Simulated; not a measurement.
Calculated with an electronic-structure code (gas phase, PBE0-D4/def2-TZVP geometries, no zero-point term in ΔE). CCSD(T)/CBS adds triple-zeta CCSD(T) − MP2 to the extrapolated MP2 energy (def2 sets, frozen cores). This one scheme is used for every species. Elements past krypton have def2 core potentials. For In outer-core shells are correlated without core-valence functions, which leaves a few kJ/mol of doubt a bond. Each species was taken in one conformer, which may not be the lowest.

Consider the ligand exchange at the In–S bond: `C[S][In]([Cl])[Cl]` + `[SiH3]N[SiH3]` → `[SiH3][N]([SiH3])[In]([Cl])[Cl]` + CH₃SH.

`C[S][In]([Cl])[Cl]`:

Cartesian coordinates in Å:
```
C 0.928 -0.537 1.070
S 0.818 1.124 0.330
In -0.945 0.814 -1.191
Cl -1.949 -1.271 -1.329
Cl -1.773 2.449 -2.588
H 1.173 -1.292 0.326
H 1.739 -0.479 1.797
H 0.009 -0.808 1.586
```

`[SiH3]N[SiH3]`:

```xyz
10

Si   -1.002    0.994   -0.668
N     0.317   -0.112   -0.537
Si    0.895   -0.950    0.857
H    -1.446    1.320    0.710
H    -2.151    0.426   -1.425
H    -0.584    2.238   -1.371
H     0.779   -0.343   -1.406
H     0.206   -0.375    2.038
H     2.368   -0.786    1.002
H     0.619   -2.412    0.800
```

`[SiH3][N]([SiH3])[In]([Cl])[Cl]`:

Cartesian coordinates in Å:
```
Si -1.270 -0.608 1.010
N -0.002 -0.003 -0.015
Si 1.223 1.027 0.663
In 0.052 -0.495 -1.967
Cl -1.678 -1.644 -2.959
Cl 1.860 0.084 -3.268
H -1.869 -1.813 0.382
H -2.338 0.405 1.223
H -0.697 -0.964 2.336
H 0.603 1.876 1.717
H 2.325 0.245 1.283
H 1.791 1.889 -0.405
```

CH₃SH:

Cartesian coordinates in Å:
```
C 0.252 -0.050 0.419
S -0.250 0.783 -1.104
H -0.588 -0.177 1.100
H 0.988 0.601 0.892
H 0.721 -1.011 0.213
H -1.124 -0.146 -1.520
```

```
                          species  CCSD(T)/CBS(def2) energy (Eh)
             `C[S][In]([Cl])[Cl]`                    -1547.13996
                  `[SiH3]N[SiH3]`                     -637.10515
`[SiH3][N]([SiH3])[In]([Cl])[Cl]`                    -1745.99574
                            CH₃SH                     -438.22835
```

(1) Work out ΔE.

Largest T1 diagnostic among the species: 0.013.

## Answers

(1) ΔE = (-1745.99574) + (-438.22835) − (-1547.13996) − (-637.10515) = 0.02102 Eh = +13.2 kcal/mol.

In def2-TZVPP, CCSD(T) changes the Hartree–Fock value by −4.4 kcal/mol (the triples alone add −0.5 kcal/mol) and MP2 changes it by −4.1 kcal/mol. At CCSD(T), def2-SVP lies −1.1 kcal/mol from the extrapolated value and def2-TZVPP −0.2 kcal/mol.

Wall-clock times of runs on species here (6 to 12 atoms): CCSD(T)/def2-SVP single point (4 runs), 0.2 to 6.5 s each on 2 to 4 threads, plus one NVIDIA H100 GPU for one of the runs; PBE0-D4/def2-TZVPP single point (4 runs), 0.35 to 4.4 s each on 2 to 4 threads, plus one NVIDIA H100 GPU for one of the runs; PBE0-D4/def2-TZVP relaxation (4 runs), 2.7 to 99 s each on 2 to 4 threads, plus one NVIDIA H100 GPU for one of the runs; PBE0-D4/def2-TZVP vibrational analysis (4 runs), 7.5 s to 2.8 min each on 2 to 4 threads, plus one NVIDIA H100 GPU for one of the runs. They ran on various AMD EPYC, Arm Neoverse and Intel Xeon processors (where recorded). Some hosts and some GPUs were shared, and the program was a development build.
